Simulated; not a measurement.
Ac73+, 16 electrons, occupied as [Ne] 3s2 3p4. Calculated with a radial shooting solver on a logarithmic mesh with Libxc functionals: scalar-relativistic Kohn-Sham, r2SCAN, spin-polarised, spherical densities, finite nucleus; open shells are filled with parallel spins first (spin-orbit coupling, left out, can overturn this in heavy ions); meta-GGA in the generalised Kohn-Sham scheme; Fermi nuclear charge, rms radius 5.6697 fm.

Normalised radial functions P(r) = r R(r), r in bohr:

```
   r/bohr * 3s up, o 3d up (the largest magnitude, 2.99, reaches the edge; | marks zero, & curves that meet)
0.0007777                             o   *
 0.001071                             o    *
 0.001475                             o     *
 0.002048                             o       *
  0.00282                             o        *
 0.003883                             o         *
 0.005348                             o          *
 0.007364                             o         *
  0.01014                             o       *
  0.01397                             |o *
  0.01939                         *   | o
   0.0267                  *          |   o
  0.03677             *               |       o
  0.05063                *            |             o
  0.06973                            *|                   o
  0.09603                             |                *        o
   0.1322                             |                        o *
   0.1836                             |                o   *
   0.2528                             |      o *
   0.3482                             | &
   0.4794                             &
```

3s up: eigenvalue -10393.7 eV, 2 radial nodes at r = 0.0166, 0.0706 bohr, <r> = 0.146 bohr, 90 % of the charge inside 0.212 bohr. 3d up (empty): eigenvalue -8813.9 eV, 0 radial nodes, <r> = 0.130 bohr, 90 % of the charge inside 0.198 bohr.

Cost: the calculation behind this needed 0.12 s on one thread (processor not recorded).
